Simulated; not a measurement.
Values are calculated unless marked as measured or tabulated.
Species: the barium ion Ba3+. Configuration: [Kr] 4d10 5s1 5p6 (not the ground configuration).

Code: a radial shooting solver on a logarithmic mesh with Libxc functionals. Model: Dirac Kohn-Sham, BLYP, spin-unpolarised, spherical densities, finite nucleus; Fermi nuclear charge, rms radius 4.8378 fm.

Energy parts (eV):
part                      energy
total                 -221425.52
kinetic                236363.44
electron-nucleus      -537060.78
Hartree                 84663.16
exchange-correlation    -5391.34

Orbitals (lengths in bohr, moments of r in powers of bohr):
| orbital | occ. | eigenvalue (eV) | <r> | small-component weight |
|---|---|---|---|---|
| 1s1/2 | 2 | -37258.56 | 0.02558 | 4.28e-02 |
| 2s1/2 | 2 | -5909.813 | 0.1093 | 9.24e-03 |
| 2p1/2 | 2 | -5569.133 | 0.09192 | 9.27e-03 |
| 2p3/2 | 4 | -5187.228 | 0.09792 | 8.75e-03 |
| 3s1/2 | 2 | -1268.592 | 0.2917 | 2.79e-03 |
| 3p1/2 | 2 | -1125.522 | 0.2816 | 2.73e-03 |
| 3p3/2 | 4 | -1051.717 | 0.2935 | 2.59e-03 |
| 3d3/2 | 4 | -800.4802 | 0.2644 | 2.47e-03 |
| 3d5/2 | 6 | -784.7439 | 0.2681 | 2.43e-03 |
| 4s1/2 | 2 | -270.2368 | 0.6735 | 8.43e-04 |
| 4p1/2 | 2 | -218.2073 | 0.6963 | 7.79e-04 |
| 4p3/2 | 4 | -202.7673 | 0.7235 | 7.33e-04 |
| 4d3/2 | 4 | -117.7146 | 0.7926 | 5.93e-04 |
| 4d5/2 | 6 | -115.0833 | 0.8024 | 5.81e-04 |
| 5s1/2 | 1 | -58.3021 | 1.596 | 1.89e-04 |
| 5p1/2 | 2 | -44.1444 | 1.778 | 1.53e-04 |
| 5p3/2 | 4 | -41.7949 | 1.848 | 1.43e-04 |

The highest occupied level is 5p3/2 at -41.795 eV. Summed over all electrons, <r^2> = 38.98 bohr^2, which gives a Langevin (diamagnetic) susceptibility term of -30.9 x 10^-6 cm^3/mol. The density falls to 0.001 e/bohr^3 at r = 3.60 bohr.

Run time: the run behind this took 0.1 s of wall time on one thread (processor not recorded).
